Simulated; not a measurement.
Computed with an electronic-structure code on PBE0-D4/def2-TZVP structures; ΔE is electronic, products minus reactants. CBS: MP2 limit from def2 TZ/QZ plus the TZ coupled-cluster correction, frozen cores. DFT in def2-TZVPP. B3LYP here is the variant with VWN-RPA as its local correlation; programs differ in this. One conformer a species, not always the lowest.

`[NH2][Al]([SiH3])[CH2][SiH3]` + `FC(F)Cl` → `FC(F)([SiH3])Cl` + `[NH2][AlH][CH2][SiH3]`  (formal exchange of groups at the Si–Al bond)

Problem. Is it downhill or uphill in electronic energy at CCSD(T)/CBS, and by how much? (Best estimate.)

Solution. The calculation gave: Uphill: ΔE = +0.36 eV.

Problem. What do these levels give: PBE0-D4, B3LYP-D4, r2SCAN, MP2/def2-TZVPP, SCS-MP2/def2-TZVPP, CCSD/def2-TZVPP, CCSD(T)/def2-TZVPP, MP2/def2-QZVPP, SCS-MP2/def2-QZVPP, HF/CBS(def2), MP2/CBS(def2), CCSD/CBS(def2)? (Best estimate.)

Solution. Computed: PBE0-D4 0.48, B3LYP-D4 0.34, r2SCAN 0.37, MP2/def2-TZVPP 0.35, SCS-MP2/def2-TZVPP 0.33, CCSD/def2-TZVPP 0.41, CCSD(T)/def2-TZVPP 0.40, MP2/def2-QZVPP 0.31, SCS-MP2/def2-QZVPP 0.30, HF/CBS(def2) 0.36, MP2/CBS(def2) 0.30, CCSD/CBS(def2) 0.36 eV.

Largest T1 diagnostic among the species: 0.012.

Wall-clock times of runs on species here: PBE0-D4/def2-TZVP vibrational analysis (2 runs), 28 s to 2.4 min each. They ran on 2 to 4 threads of virtual AMD Turin (where recorded). Some shared hosts; development build.
